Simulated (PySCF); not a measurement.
**SMILES [CH3][Cd][CH3], C₂H₆Cd: shieldings with and without spin–orbit coupling**

Geometry (Å), atoms numbered from 1 in this order:
```xyz
9

Cd    0.023    0.018    0.000
C    -0.002   -0.014    2.213
H    -0.438    0.902    2.613
H     1.005   -0.110    2.618
H    -0.593   -0.855    2.579
C     0.005    0.017   -2.212
H    -1.018    0.016   -2.590
H     0.508   -0.867   -2.605
H     0.510    0.895   -2.614
```

[PySCF 2.14 with density-fitted X2C routines: GIAO shieldings; PBE0/x2c-SVPall-2c (x2c-SVPall-2c with s functions decontracted on Cd), isolated molecule, finite nuclei, GFN2-xTB geometry] The geometry comes from tight binding, so the shape of the complex may be an artefact.

Equivalent atoms are averaged.

Isotropic shieldings, spin-free X2C:
```json
{"atoms": "Cd1", "σ (ppm)": "3220"}
{"atoms": "C2/C6", "σ (ppm)": "197.7"}
{"atoms": "H3/H4/H5/H7/H8/H9", "σ (ppm)": "31.79"}
```

**Question.** Give the shieldings of the two-component calculation and the changes.

**Answer.** 
```tsv
atoms	place against the nearest atom past Zn	spin change	σ, full (ppm)
Cd1	itself	+717	3937
C2/C6	bonded	-11.5	186.2
H3/H4/H5/H7/H8/H9	2 bonds away	-0.02	31.77
```

Spin change: spin–orbit X2C less spin-free X2C; at a heavy nucleus it also holds the spin-dependent field terms, which shield all compounds of the element alike (a few ppm at F already). Among H and C the largest spin change is at C2/C6 (bonded): deshielded by 11.5 ppm, so its chemical shift rises against a spin-free estimate.

**Question.** How much does spin–orbit coupling lower the total energy, and what happens to the HOMO–LUMO gap?

**Answer.** With screened-nuclear spin–orbit coupling the energy falls by 16.3 eV, nearly all of it in the cores of the heavy atoms; the gap goes from 6.58 to 6.53 eV.

Time and hardware: of two timed runs behind this (inputs of 9 atoms), the shorter took 12 s of wall time and the longer 40 s, on one thread of Arm Neoverse V2. The hosts were shared, so the times are rough.
